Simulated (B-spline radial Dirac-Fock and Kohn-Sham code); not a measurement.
In the model described below, an L1 (2s) vacancy in the Bk⁶⁺ ion, 1s2 2s2 2p6 3s2 3p6 3d10 4s2 4p6 4d10 4f14 5s2 5p6 5d10 5f5 6s2 6p6, lives for 0.039 fs, which corresponds to a natural width of 17.0 eV. Out of 1000 such holes, about 190 decay by emitting a photon, 673 by a Coster-Kronig transition that moves the hole within the L shell, and the rest by ordinary Auger emission. The strongest X-ray line is Lβ4 (L1-M2) at 19117.5 eV, with 36 % of the radiative rate. The strongest electron group is L1-L3M5 near 1463 eV, with 29 % of the non-radiative rate. The Coster-Kronig yields by final subshell (the deeper hole where both stay in the shell) are L2 0.045, L3 0.629. Independent-particle models tend to overestimate Coster-Kronig rates.

Calculated with a radial finite-basis atomic code, using independent-particle rates on relativistic LDA orbitals of the hole state (multipoles up to L = 3, Coulomb Auger matrix elements, transition energies from Dirac-Fock).
